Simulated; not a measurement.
Basis sets compared for [CpRu(CO)2]2 bridged (C₁₄H₁₀O₄Ru₂). Charge 0, multiplicity 1. Geometry PBE-D4/def2-SVP. The program on 2 threads of AMD EPYC 7R13 on a shared host and a share (18 GiB) of an NVIDIA H100 80GB HBM3; times are rough, and most runs start from earlier orbitals.

```
atom   x (Å)   y (Å)   z (Å)
 Ru1  -0.596   0.079   1.217
  C2  -2.030   1.041   0.568
  O3  -2.953   1.650   0.185
  C4   0.735   1.286   0.275
  O5   1.315   2.303   0.494
 Ru6   0.595  -0.080  -1.218
  C7   2.031  -1.039  -0.568
  O8   2.954  -1.647  -0.185
  C9  -0.735  -1.289  -0.275
 O10  -1.314  -2.306  -0.493
 C11   0.775  -1.103   2.673
 C12  -0.547  -1.663   2.741
 C13  -1.436  -0.639   3.186
 C14  -0.652   0.560   3.429
 C15   0.709   0.259   3.127
 C16   0.728  -0.526  -3.429
 C17  -0.656  -0.318  -3.153
 C18  -0.818   1.032  -2.687
 C19   0.466   1.677  -2.724
 C20   1.428   0.719  -3.161
 H21   1.682  -1.631   2.354
 H22  -0.830  -2.682   2.455
 H23  -2.515  -0.745   3.352
 H24  -1.036   1.515   3.807
 H25   1.551   0.960   3.187
 H26   1.181  -1.449  -3.809
 H27  -1.449  -1.071  -3.236
 H28  -1.763   1.498  -2.382
 H29   0.677   2.710  -2.423
 H30   2.501   0.897  -3.305
```

In the def2 sets Ru takes a core potential; there is no spin–orbit coupling. Single mean-field runs in def2-TZVP are fitted with def2-universal-jkfit. The restricted singlet is unstable towards broken spin symmetry in Hartree–Fock (as tested in another run); at PBE-D4/def2-SVP, PBE-D4/def2-TZVP, PBE0-D4/def2-SVP, PBE0-D4/def2-TZVP this wasn't settled.

Binding counts from free atoms (Ru quintet, C triplet, O triplet, H doublet) in the same basis, without a counterpoise term.

```
           level  functions  energy (Eh)  HOMO (eV)  LUMO (eV)  binding per atom (eV)  wall time
 PBE-D4/def2-SVP        364   -1028.9619      -4.77      -2.25                   5.64      3.1 s
PBE0-D4/def2-SVP        364   -1028.8466      -5.67      -1.39                   5.40      2.8 s
```

Task: Estimate the rows for PBE-D4/def2-TZVP, PBE0-D4/def2-TZVP (with forces).

Result: 
```csv
level,functions,energy (Eh),HOMO (eV),LUMO (eV),binding per atom (eV),wall time
PBE-D4/def2-TZVP,698,-1029.9395,-4.84,-2.33,5.56,4.9 s
PBE0-D4/def2-TZVP (with forces),698,-1029.8216,-5.67,-1.42,5.33,6.5 s
```
